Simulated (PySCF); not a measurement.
## Name the molecule from its bond curve

A diatomic of charge 0 contains At. Its singlet curve at RHF-CCSD in a double-zeta basis (scalar-relativistic core potentials, PySCF), in eV from the separated fragments:

```
R (Å)  E (eV)
2.990  -2.539
3.123  -2.743
3.222  -2.820
3.322  -2.850
3.422  -2.845
3.554  -2.798
3.721  -2.699
3.920  -2.545
```

The fit gives ωe = 120 cm⁻¹ and the rotational constant Bₑ = 0.02479 cm⁻¹.

**Question.** Which atom is the partner?

**Answer.** The minimum lies at 3.354 Å, so the reduced mass is 16.8576 u Å² cm⁻¹/(Bₑ·Re²) = 60.45 u. With At at 209.99 u the partner weighs about 84.9 u: Rb. The molecule is RbAt.

Correlated steps freeze 4 core orbitals. These are scalar-relativistic numbers at best; spin–orbit coupling would shift them, the dissociation energy most.
